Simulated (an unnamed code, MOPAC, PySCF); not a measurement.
A series of substituents X on one scaffold: SiH2Cl-X. Isolated molecules, 0 K electronic values unless said otherwise. One relaxed conformer stands for each flexible species; it need not be the lowest. Strings in code marks are SMILES.

Quantity: vertical ionisation energy (energy after one electron is removed minus that of the parent at the parent's geometry), in eV.

Level 1: frozen-core CCSD(T)/def2-TZVPP // PBE0-D4/def2-TZVP (unnamed code)
Level 2: B3LYP/6-31G* // PBE0-D4/def2-TZVP (PySCF)
Level 3: PBE/6-31G* // PBE0-D4/def2-TZVP (PySCF)
Level 4: minus the HOMO energy of AM1 // PBE0-D4/def2-TZVP (MOPAC)

```
species                               level 1  level 2  level 3  level 4
------------------------------------  -------  -------  -------  -------
`S[SiH2]Cl` (H–S–Si–Cl torsion 70°)     10.24    10.20      ___    10.14
`[AlH2][SiH2]Cl`                          ___     9.57     9.31     9.90
`C#C[SiH2]Cl`                           11.13      ___    10.14    11.11
`CS[SiH2]Cl` (C–S–Si–Cl torsion 64°)     9.50     9.46      ___     9.68
`N#C[SiH2]Cl`                             ___    11.71    11.29    11.89
```

**Question.** Fill in the missing entries.

**Answer.** 
- `S[SiH2]Cl` (H–S–Si–Cl torsion 70°), level 3: 9.98
- `[AlH2][SiH2]Cl`, level 1: 9.73
- `C#C[SiH2]Cl`, level 2: 10.48
- `CS[SiH2]Cl` (C–S–Si–Cl torsion 64°), level 3: 9.31
- `N#C[SiH2]Cl`, level 1: 12.29
